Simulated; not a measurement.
Cm86+, 10 electrons, occupied as [Ne].

All-electron calculation, Dirac Kohn-Sham, LB94 model potential, spin-unpolarised, spherical densities, finite nucleus; Fermi nuclear charge, rms radius 5.8153 fm. Program: a radial shooting solver on a logarithmic mesh with Libxc functionals.

Energy parts (hartree):
| part | energy |
|---|---|
| kinetic | 26921.7035 |
| electron-nucleus | -47973.7746 |
| Hartree | 1155.9797 |
(The LB94 potential has no energy functional, so no total or exchange-correlation energy is given.)

Orbitals (lengths in bohr, moments of r in powers of bohr):
| orbital | occ. | eigenvalue (hartree) | <1/r> |
|---|---|---|---|
| 1s1/2 | 2 | -5076.039 | 132.6 |
| 2s1/2 | 2 | -1223.806 | 34.32 |
| 2p1/2 | 2 | -1199.856 | 34.34 |
| 2p3/2 | 4 | -1019.129 | 24.34 |

The highest occupied level is 2p3/2 at -27732 eV. The density falls to 0.001 e/bohr^3 at r = 0.25 bohr. The electron density at the nucleus is 8.269e+06 e/bohr^3. Summed over all electrons, <r^2> = 0.02479 bohr^2, which gives a Langevin (diamagnetic) susceptibility term of -0.0196 x 10^-6 cm^3/mol. For comparison, the ionisation energy in NIST's Atomic Spectra Database is 27740 eV (theoretical). In exact Kohn-Sham theory the highest level is minus the ionisation energy, but local and semilocal functionals leave it too shallow, through self-interaction and a potential that decays too fast; potentials with the right tail come closer.

The calculation behind this needed 0.05 s of wall time on one thread (processor not recorded).
